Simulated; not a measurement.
Consider the redistribution: `[SiH3]P[NH][GaH2]` + `C[SiH2][CH2][SbH2]` → `C[SiH2][CH2][GaH2]` + `[SiH3]P[NH][SbH2]`.

Computed with an electronic-structure code on PBE0-D4/def2-TZVP structures; ΔE is electronic, products minus reactants. CCSD(T)/CBS adds triple-zeta CCSD(T) − MP2 to the extrapolated MP2 energy (def2 sets, frozen cores). Functionals use def2-TZVPP. Elements past krypton have def2 core potentials. For Ga, Sb outer-core shells are correlated without core-valence functions, which leaves a few kJ/mol of doubt a bond. Scalar relativity is left out up to krypton. One conformer a species, not always the lowest.

```csv
level,ΔE (kJ/mol)
r2SCANh,53.5
HF/def2-SVP,56.8
HF/def2-TZVPP,48.5
MP2/def2-QZVPP,57.1
```

Q: What does CCSD(T)/CBS give? (An estimate is asked.)

A: the program gave: +56.0 kJ/mol. The listed levels differ from it by -2.5, 0.8, -7.5, 1.1 kJ/mol.

Q: What do rigid-rotor, harmonic-oscillator terms from PBE0-D4/def2-TZVP frequencies (298.15 K, 1 bar) make of the CCSD(T)/CBS value? (An estimate is asked.)

A: The calculation gave: ΔZPE = -3.3 kJ/mol, ΔH = +53.9 kJ/mol, ΔS = 13 J/(mol·K), ΔG = +50.1 kJ/mol. Modes under 50 cm⁻¹ make the entropy rough.

Largest T1 diagnostic among the species: 0.015.

In def2-TZVPP, CCSD(T) changes the Hartree–Fock value by +9.6 kJ/mol (the triples alone add +1.5 kJ/mol) and MP2 changes it by +10.0 kJ/mol. The D4 term adds +3.5 kJ/mol with B3LYP and +1.9 kJ/mol with PBE0; it sums over pairs of atoms, weighted by their polarisabilities, and B3LYP, whose exchange is more repulsive, gets the larger term.

CCSD(T)/CBS has its own doubt, a few kJ/mol and more with outer-core shells, so smaller differences from it don't rank the levels.

B3LYP here is the variant with VWN-RPA as its local correlation; programs differ in this.

Wall-clock times of runs on species here (11 to 13 atoms): PBE0-D4/def2-TZVPP single point (4 runs), 2.5 to 7 s each; CCSD(T)/def2-SVP single point (4 runs), 4.4 to 12 s each; MP2/def2-QZVPP single point (4 runs), 16 to 56 s each; PBE0-D4/def2-TZVP relaxation (4 runs), 37 to 96 s each; PBE0-D4/def2-TZVP vibrational analysis (4 runs), 2.3 to 3.8 min each; CCSD(T)/def2-TZVPP single point (4 runs), 72 s to 5.3 min each. They ran on 4 threads of various Arm Neoverse and Intel Xeon processors. The hosts were shared, and the program was a development build.
